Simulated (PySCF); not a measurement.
Point-charge models of SiH3(NHtBu) (`CC(C)(C)N[SiH3]`) against its computed dipole.

Coordinates (PBE0-D3(BJ)/def2-SVP, Å) and charges (e) from the PBE0/pcSseg-1 density (PySCF):

```csv
atom,x,y,z,Mulliken,IAO,Hirshfeld,ESP-fitted
Si1,0.128,2.083,1.216,+0.6051,+0.7165,+0.3372,+0.5513
H2,0.148,2.153,2.714,-0.1109,-0.1461,-0.0915,-0.1325
H3,1.539,2.075,0.729,-0.1136,-0.1272,-0.0755,-0.1150
H4,-0.524,3.351,0.747,-0.1106,-0.1460,-0.0914,-0.1318
N5,-0.665,0.666,0.621,-0.6366,-0.6864,-0.2387,-0.8580
C6,-0.118,-0.413,-0.208,-0.3178,+0.1655,+0.0730,+0.8176
C7,1.048,-1.106,0.506,-0.1635,-0.4133,-0.1233,-0.6064
C8,-1.238,-1.426,-0.443,-0.2041,-0.4093,-0.1161,-0.5905
C9,0.354,0.139,-1.557,-0.1638,-0.4124,-0.1230,-0.5892
H10,-1.627,0.513,0.898,+0.1985,+0.2516,+0.1096,+0.3713
H11,1.446,-1.941,-0.092,+0.1064,+0.1303,+0.0381,+0.1365
H12,1.874,-0.401,0.685,+0.1177,+0.1337,+0.0355,+0.1587
H13,0.719,-1.499,1.480,+0.1105,+0.1363,+0.0356,+0.1430
H14,-1.595,-1.840,0.513,+0.1143,+0.1327,+0.0387,+0.1318
H15,-0.888,-2.262,-1.065,+0.1171,+0.1393,+0.0435,+0.1539
H16,-2.089,-0.951,-0.957,+0.1155,+0.1337,+0.0389,+0.1314
H17,1.159,0.878,-1.419,+0.1176,+0.1337,+0.0354,+0.1542
H18,-0.478,0.637,-2.078,+0.1113,+0.1369,+0.0359,+0.1405
H19,0.744,-0.662,-2.204,+0.1066,+0.1304,+0.0383,+0.1330
```

Compute μ = Σ q r for each scheme (1 e·Å = 4.803 D) and compare with the dipole of the full density.

The full density gives (-0.59, -1.11, -0.41) D, 1.32 D in size; dipole vectors point from the negative to the positive end.

```json
{"scheme": "Mulliken", "μx": "0.93", "μy": "-1.09", "μz": "-0.93", "size (D)": "1.71", "share of the full size (%)": "130", "angle to the full dipole (°)": "63"}
{"scheme": "IAO", "μx": "0.07", "μy": "-0.32", "μz": "-0.17", "size (D)": "0.37", "share of the full size (%)": "28", "angle to the full dipole (°)": "38"}
{"scheme": "Hirshfeld", "μx": "-0.37", "μy": "-0.60", "μz": "-0.22", "size (D)": "0.74", "share of the full size (%)": "56", "angle to the full dipole (°)": "4"}
{"scheme": "ESP-fitted", "μx": "-0.55", "μy": "-1.09", "μz": "-0.42", "size (D)": "1.29", "share of the full size (%)": "98", "angle to the full dipole (°)": "2"}
```

Which set comes closest?

Length of the difference vector: ESP-fitted 0.05 D, Hirshfeld 0.58 D, IAO 1.05 D, Mulliken 1.61 D. Closest: ESP-fitted. ESP charges are fitted to the potential around the molecule, whose slowest-falling term is the dipole's. 

What is left for the Hirshfeld atoms' own dipoles?

The Hirshfeld atoms' densities add up to the full density, so μ = Σ q r + Σ (atomic dipoles). The atomic dipoles sum to (-0.59, -1.11, -0.41) − (-0.37, -0.60, -0.22) = (-0.22, -0.51, -0.19) D, 0.58 D in size.

With the origin at the mean of the coordinates, (-0.003, 0.000, 0.004) Å, which are the largest single terms, by size, of the Hirshfeld dipole along the direction of the full one?

Si1 -3.54, H4 +1.23, H2 +1.20, C8 -1.05, H3 +0.96 D; all 19 atoms together +0.74 D. The single terms depend on the origin, their sum doesn't.

Give the size of the full dipole in other units.

1.32 D = 0.519 au = 0.275 e·Å = 4.40 × 10⁻³⁰ C·m.

Geometry: PBE0-D3(BJ)/def2-SVP; no solvent, vibrations or thermal averaging.

The run behind these numbers computed NMR shieldings as well. Time: 29 s of wall time (grids of density and orbitals included); peak memory 1.1 GiB. Hardware: an Arm Neoverse V1 with one thread (shared host).
